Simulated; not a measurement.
`C[N]1[AlH][CH]1[SiH3]` + `[OH][InH2]` → `[SiH3][O][InH2]` + `C[N]1[CH2][AlH]1` at 600 K and 1 bar (ligand exchange at the Si–C bond).

Program: an electronic-structure code. Geometries: PBE0-D4/def2-TZVP. ΔE: electronic, gas phase. CCSD(T)/CBS is the MP2 limit (def2-TZVPP, def2-QZVPP) plus CCSD(T) − MP2 in def2-TZVPP, frozen cores. Elements past krypton have def2 core potentials. For In outer-core shells are correlated without core-valence functions, which leaves a few kJ/mol of doubt a bond.

```csv
species,CCSD(T)/CBS energy (Eh),H − E (kJ/mol),S (J/(mol·K))
`C[N]1[AlH][CH]1[SiH3]`,-666.65729,310.7,469.6
`[OH][InH2]`,-266.78179,100.4,326.1
`[SiH3][O][InH2]`,-557.10255,160.7,422.8
`C[N]1[CH2][AlH]1`,-376.37499,250.8,380.4
```

H − E and S are ideal-gas, rigid-rotor, harmonic terms from PBE0-D4/def2-TZVP, for one conformer and one mirror image of each species. 1 Eh = 2625.50 kJ/mol, R = 8.31446 J/(mol·K).

Q: By hand: ΔE, ΔH, ΔS and ΔG.

A: ΔE = (-557.10255) + (-376.37499) − (-666.65729) − (-266.78179) = -0.03846 Eh = -101.0 kJ/mol. Δ(H − E) = 160.7 + 250.8 − 310.7 − 100.4 = 0.4, so ΔH = -100.6 kJ/mol. ΔS = 422.8 + 380.4 − 469.6 − 326.1 = 7.5 J/(mol·K). ΔG = -100.6 − 600 × (7.5)/1000 = -105.1 kJ/mol.

Q: By hand: the equilibrium constant, and the temperature at which ΔG would vanish if ΔH and ΔS stayed fixed.

A: log₁₀ K = −ΔG/(RT ln 10) = 9.1. ΔH and −TΔS have one sign here, so there is no such temperature.

The number of gas molecules stays the same, so ΔS is small and ΔH decides. A doubt of 5 kJ/mol in ΔE shifts log₁₀ K by 0.4 here. Other conformers and mirror images would add mixing entropy, several J/(mol·K) or more a flexible species. Modes under 60 cm⁻¹, often nearly free rotors, make the harmonic entropy too high. These are equilibria of isolated gas molecules and say nothing of rates. Largest T1 diagnostic: 0.017 (customary marks: 0.02 for closed shells, 0.045 for open ones).

ΔS is within the doubt of such terms, so its sign, and with it that verdict, could turn.

Wall times of runs on species here (5 to 13 atoms): PBE0-D4/def2-TZVPP single point (4 runs), 0.96 to 5 s each on 2 to 4 threads; CCSD(T)/def2-QZVPP single point, 5 s on one NVIDIA H100 GPU, with 2 threads; MP2/def2-QZVPP single point (3 runs), 17 to 37 s each on 2 to 4 threads; PBE0-D4/def2-TZVP relaxation (4 runs), 7.5 to 81 s each on 2 to 4 threads; CCSD(T)/def2-TZVPP single point (4 runs), 9 s to 4.4 min each on 2 to 4 threads; PBE0-D4/def2-TZVP vibrational analysis (4 runs), 24 s to 4.5 min each on 2 to 4 threads. They ran on AMD EPYC 7R13 or Arm Neoverse V2 (where recorded). Some hosts and some GPUs were shared, and the program was a development build.
